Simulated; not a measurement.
Trial structure: C2H12Si3 (intended: SMILES C[C@H]([SiH3])[SiH2][SiH3]), bond C1-C2 stretched by 1.4 A.

```xyz
17

C     -0.7495    -2.1486    -1.3976
C     -0.5879    -0.0255     0.6112
Si    -2.2354     0.8523     0.7725
Si     0.7271     1.2322     0.1562
Si     2.7500     0.2854     0.2047
H     -0.9943    -1.7297    -2.3976
H     -1.5330    -2.8832    -1.1139
H      0.2178    -2.6901    -1.4616
H     -0.3282    -0.4688     1.5955
H     -2.1370     1.8968     1.8028
H     -3.2704    -0.1177     1.1592
H     -2.5949     1.4646    -0.5154
H      0.4608     1.7612    -1.1897
H      0.7006     2.3366     1.1268
H      2.8094    -0.7937    -0.7922
H      2.9941    -0.2690     1.5443
H      3.7707     1.2972    -0.1053
```
Charge 0, spin multiplicity 1.

Calculation: PBE/def2-TZVP, restricted as run.

After 22 energy evaluations the energy has fallen by 96.3 kcal/mol and the intended bonds are there. Against the start: Newly counted as bonds: C1–C2 (2.93 → 1.54 Å). The end point (C1): minimum.

Final geometry:
Distances (Å): C1–C2 1.544, C1–H6 1.101, C1–H7 1.101, C1–H8 1.101, C2–Si3 1.893, C2–Si4 1.900, C2–H9 1.105, Si3–H10 1.496, Si3–H11 1.500, Si3–H12 1.498, Si4–Si5 2.355, Si4–H13 1.501, Si4–H14 1.500, Si5–H15 1.498, Si5–H16 1.499, Si5–H17 1.497; angles (°): C2–C1–H6 111.3, C2–C1–H7 111.5, C2–C1–H8 111.9, H6–C1–H7 107.3, H6–C1–H8 107.2, H7–C1–H8 107.4, C1–C2–Si3 111.6, C1–C2–Si4 112.3, C1–C2–H9 109.7, Si3–C2–Si4 110.6, Si3–C2–H9 106.0, Si4–C2–H9 106.3, C2–Si3–H10 111.0, C2–Si3–H11 110.1, C2–Si3–H12 110.1, H10–Si3–H11 108.7, H10–Si3–H12 108.8, H11–Si3–H12 108.1, C2–Si4–Si5 112.9, C2–Si4–H13 109.2, C2–Si4–H14 110.1, Si5–Si4–H13 108.7, Si5–Si4–H14 108.2, H13–Si4–H14 107.5, Si4–Si5–H15 111.6, Si4–Si5–H16 110.4, Si4–Si5–H17 110.4, H15–Si5–H16 107.9, H15–Si5–H17 108.1, H16–Si5–H17 108.3.

Another start of this set ends 12.4 kcal/mol lower at this level (C[SiH2]C([SiH3])[SiH3]; C1). Bonds are judged by distance (1.2 times the sum of covalent radii, 1.32 for bridging hydrogen, 1.5 where pieces are held stiffly; atoms across a flat four-ring of two O, N, S or halogen bridges, and doubly bridged s-block atoms, are not joined).
